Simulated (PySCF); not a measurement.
NO2, charge +1. Atoms are numbered in the order given.

```xyz
3

N      0.0000     0.0000     0.0000
O      0.0000     0.0000    -1.1193
O      0.0000     0.0000     1.1193
```
Charge +1, spin multiplicity 1.

Coordinates come from a TPSSh-D3(BJ)/def2-TZVP optimisation.

Computed with PBE/pcSseg-2 run with PySCF.

GIAO shieldings, no solvent; atoms alike by connectivity are averaged. δ = σ(ref) − σ: ¹⁵N against NH3 (σ = 262.8 ppm); ¹⁷O against H2O (σ = 327.5 ppm), references at their B3LYP-D3(BJ)/def2-TZVP geometries, non-relativistic.

Estimate the chemical shifts. (An estimate is asked for; the answer gives what the named calculation found.)


| nucleus | atoms | count | δ (ppm) |
|---|---|---|---|
| ¹⁵N | N1 | 1 | 274.9 |
| ¹⁷O | O2, O3 | 2 | 231.0 |
